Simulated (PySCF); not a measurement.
The bridging unit E of a benzo-fused heterole is swapped. Isolated molecules, 0 K electronic values unless said otherwise. Strings in code marks are SMILES.

The HOMO from two functionals at the same geometries (PBE0-D3(BJ)/def2-SVP), both in PySCF: PBE-D3(BJ)/def2-TZVP and PBE0-D3(BJ)/def2-TZVP. 

```json
[
 {"species": "E = [SiH2] (`c1ccc2c(c1)C=C[SiH2]2`)", "PBE-D3(BJ)/def2-TZVP (eV)": "-5.72", "PBE0-D3(BJ)/def2-TZVP (eV)": "-6.62"},
 {"species": "E = [GeH2] (`[CH]1=Cc2cccc[c]2[GeH2]1`)", "PBE-D3(BJ)/def2-TZVP (eV)": "-5.68", "PBE0-D3(BJ)/def2-TZVP (eV)": "-6.58"},
 {"species": "E = [SnH2] (`C1=[CH][SnH2][c]2ccccc12`)", "PBE-D3(BJ)/def2-TZVP (eV)": "-5.68", "PBE0-D3(BJ)/def2-TZVP (eV)": "-6.57"},
 {"species": "E = [BH] (`B1C=Cc2ccccc21`)", "PBE-D3(BJ)/def2-TZVP (eV)": "-5.63", "PBE0-D3(BJ)/def2-TZVP (eV)": "-6.51"},
 {"species": "E = [GaH] (`c12[c]([GaH][CH]=C2)cccc1`)", "PBE-D3(BJ)/def2-TZVP (eV)": "-5.58", "PBE0-D3(BJ)/def2-TZVP (eV)": "-6.45"},
 {"species": "E = B(C) (`B1(C)c2c(C=C1)cccc2`)", "PBE-D3(BJ)/def2-TZVP (eV)": "-5.48", "PBE0-D3(BJ)/def2-TZVP (eV)": "-6.38"}
]
```

Over these rows, drawn at random from the members with no instability flagged (it was tested for open shells, ions and some series alone), PBE minus PBE0-D3(BJ): mean +0.89 eV, from +0.87 eV to +0.90 eV.
